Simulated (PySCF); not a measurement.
Consider 2,3,3,3-tetrafluoropropene, `C=C(F)C(F)(F)F` (C3H2F4). Non-hydrogen atoms are numbered in `[CH2:1]=[C:2]([F:3])[C:4]([F:5])([F:6])[F:7]`.

Computed at M06-2X/def2-TZVP // PBE0-D3(BJ)/def2-SVP with PySCF (density fitting, grid level 3). Thermal corrections: GFN2-xTB frequencies, unscaled, ideal gas at 298.15 K and 1 bar, quasi-RRHO entropy. These were taken at the GFN2-xTB minima.

Q: Rank these bonds by dissociation enthalpy, weakest first.
A. C1–H
B. C2–C4
C. C2–F3

A: B (444 kJ/mol), A (480 kJ/mol), C (517 kJ/mol).

Not ranked, since the method can't order them against a listed neighbour: C4–F5 (497 kJ/mol).

Q: For C2–F3, what are ΔE (electronic) and ΔG(298 K) of the homolysis?

A: ΔE = 529 and ΔG = 472 kJ/mol, beside ΔH = 517 kJ/mol. The radicals are `C=[C]C(F)(F)F` and F•.

Known limits: the order of C1–H and C4–F5 (ΔE differs by 4, ΔH by -18, ΔG by -10 kJ/mol) hangs on zero-point and thermal terms; radicals beside a multiple bond are drawn in one resonance form, and their spin spreads.

The PySCF run behind this (9 atoms in its input) took 6.1 min (wall time) on one thread of Arm Neoverse V1, with a peak memory of 0.85 GiB. The host was shared, so the time is rough.
